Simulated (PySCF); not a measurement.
Precursor series Ti OH-H. All species are isolated molecules in the gas phase. One relaxed conformer stands for each flexible species; it need not be the lowest.

The numbers are results of B3LYP-D3(BJ)/def2-TZVP // r2SCAN-D4/def2-SVP (PySCF), not measurements. B3LYP has the VWN-RPA correlation part, as in Gaussian. 

| species | LUMO (eV) | coordination number |
|---|---|---|
| 0 of 4 OH replaced by H | -1.43 | 4 |
| 1 of 4 OH replaced by H ([Ti(OH)3(H)]) | -1.53 | 4 |
| 2 of 4 OH replaced by H | (withheld) | 4 |
| 3 of 4 OH replaced by H ([Ti(OH)(H)3]) | -2.60 | 4 |
| 4 of 4 OH replaced by H ([Ti(H)4]) | -3.21 | 4 |

**Question.** One entry is withheld; supply it.

**Answer.** 
- 2 of 4 OH replaced by H, LUMO (eV): -2.23
